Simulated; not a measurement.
```yaml
crystal:
  periodic: [false, false, false]
  atoms:
    - {symbol: B, position_ang: [-1.318657, 0.861909, 0.085851]}
    - {symbol: N, position_ang: [-0.113279, 0.486032, 0.269523]}
    - {symbol: C, position_ang: [0.358218, -0.732963, 0.088233]}
    - {symbol: S, position_ang: [1.434773, -0.898829, -1.184033]}
    - {symbol: H, position_ang: [-2.060402, 0.115443, -0.240273]}
    - {symbol: H, position_ang: [-1.579239, 1.915099, 0.266091]}
    - {symbol: H, position_ang: [0.529893, 1.105059, 0.523837]}
    - {symbol: H, position_ang: [-0.408470, -1.339498, -0.134165]}
    - {symbol: H, position_ang: [0.803034, -1.084885, 0.916881]}
    - {symbol: H, position_ang: [2.430490, -0.474470, -0.589277]}
basis:
  gaussian: {orbitals: "6-31++G**", final_grid: {core_spheres: 1, valence_spheres: 1, degree: 3}}
hamiltonian: {xc: {name: r2SCAN}}
```

```sh
$ dft run in.yaml --threads 2 --pin off --events-out ev --progress --plain --max-ram 4352MiB
```

It prints (some lines left out):

```
Functional definition: r2SCAN
1190 factors; their error is unknown
mean field evaluation 1: about -14119.1708 eV, gradient 7.5e1 eV
mean field evaluation 2: about -14094.4266 eV, gradient 1.2e2 eV
mean field evaluation 4: about -14131.7698 eV, gradient 7.6e0 eV
mean field evaluation 8: about -14103.3777 eV, gradient 1.2e2 eV
mean field evaluation 16: about -14134.6696 eV, gradient 1.9e0 eV
mean field evaluation 32: about -14171.9330 eV, gradient 2.2e-2 eV
a density is far from that of the atoms, so the factors are made again for it
1227 factors; integrals over basis functions are off by at most 1.0e-3 eV
mean field -14171.93240261 eV, -520.8089097152 hartree, gradient 2.6e-5 eV, S^2 0.000000; 0 other end points of the search recorded, 0 dependent functions left out
reference -14171.93241059 eV, -520.8089100083 hartree; 20, 20 occupied and 96, 96 virtual orbitals, 1227 factors
Total energy: -14171.93241059 eV, -520.8089100083 hartree
```

In this input the integration grid is far too coarse. The calculation finished and met its thresholds. The result belongs to that input, not to the molecule as meant.
